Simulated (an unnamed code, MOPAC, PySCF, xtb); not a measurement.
Donor–acceptor adduct: BFH2 (SMILES BF) (first 4 atoms) with NH3 (SMILES N); geometry from B3LYP-D3(BJ)/def2-TZVP, rigid monomers moved along the line of their centres of mass till B1···N5 is 2.96 Å.
(charge 0, multiplicity 1):
```tsv
atom	x (Å)	y (Å)	z (Å)
B	-0.1265	-0.3731	1.4373
F	0.9369	0.3792	0.9221
H	-1.2210	0.0935	1.2095
H	-0.0257	-1.5662	1.2531
N	-0.2053	-0.3516	4.3998
H	-0.2555	0.6318	4.6538
H	0.7019	-0.7073	4.6907
H	-0.9296	-0.8556	4.9034
```

Monomers are frozen at their geometry in the pair; levels with a basis set take the counterpoise correction. Rows marked so take none.

Rows in 6-31G* carry no dispersion term and start afresh at each structure (6-31G* with six Cartesian d functions). The state reached by PM6 isn't checked.

Programs: unnamed code (Gaussian basis) for Hartree–Fock, density functionals and correlated methods; MOPAC for PM6 (differences of heats of formation); PySCF for 6-31G* rows; xtb for the GFN methods. Values without a source in brackets are computed.

Problem. One of these levels gives -2.94 kcal/mol for the interaction energy. Which?
A. HF/aug-cc-pVTZ
B. GFN2-xTB
C. B3LYP/6-31G* (no counterpoise)
D. PM6

Solution. B, GFN2-xTB. The others give -4.45 (PM6), -6.90 (HF/aug-cc-pVTZ), -9.81 (B3LYP/6-31G* (no counterpoise))

The unnamed code is an electronic-structure program.
